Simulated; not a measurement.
Start from `C/C=C(\C)Br` and change one atom or group to get `CC=C(C)C`.

PBE0-D4/def2-TZVP geometries, multiplicity 1.

Scalar relativity is left out up to krypton.

| property | `C/C=C(\C)Br` |
| --- | --- |
| size of the dipole moment (B3LYP/def2-TZVPP) / D | 2.13 |
| HOMO energy (PBE/def2-TZVPP) / eV | -5.73 |
| HOMO energy (ωB97M-V/def2-TZVPP) / eV | -9.01 |
| HOMO–LUMO gap (ωB97M-V/def2-TZVPP) / eV | 11.34 |
| LUMO energy (PBE/def2-TZVPP) / eV | -0.77 |
| LUMO energy (PBE0/def2-TZVPP) / eV | 0.23 |

**Question.** Give the same properties after the change, and the shifts. (Best estimate.)

**Answer.** The calculation gave: 
| property | `CC=C(C)C` | shift |
| --- | --- | --- |
| size of the dipole moment (B3LYP/def2-TZVPP) / D | 0.21 | -1.92 |
| HOMO energy (PBE/def2-TZVPP) / eV | -5.51 | 0.22 |
| HOMO energy (ωB97M-V/def2-TZVPP) / eV | -8.81 | 0.20 |
| HOMO–LUMO gap (ωB97M-V/def2-TZVPP) / eV | 11.55 | 0.21 |
| LUMO energy (PBE/def2-TZVPP) / eV | -0.18 | 0.59 |
| LUMO energy (PBE0/def2-TZVPP) / eV | 0.85 | 0.62 |

With PBE0 the HOMO rises by 0.25 eV and the LUMO rises by 0.62 eV, so the gap widens by about 0.37 eV. PBE moves the HOMO by 0.22 eV and ωB97M-V by 0.20 eV. Dipoles are sizes alone; their direction can turn.

B3LYP here is the variant with VWN-RPA as its local correlation; programs differ in this.

Spin–orbit coupling is left out; it splits and shifts lone-pair levels of the heavy atoms by tenths of an eV.

Positive LUMOs are unbound, so they and the gaps depend on the basis.

Wall-clock times of runs on species here (12 to 15 atoms): PBE0-D4/def2-TZVPP single point (2 runs), 3.2 to 4.1 s each; B97M-V/def2-TZVPP single point, 10 s; wB97M-V/def2-TZVPP single point (2 runs), 13 to 16 s each; PBE0-D4/def2-TZVP relaxation (2 runs), 19 to 26 s each; PBE0-D4/def2-TZVP vibrational analysis, 3.7 min. They ran on 4 threads of Arm Neoverse V1. The hosts were shared, and the program was a development build.
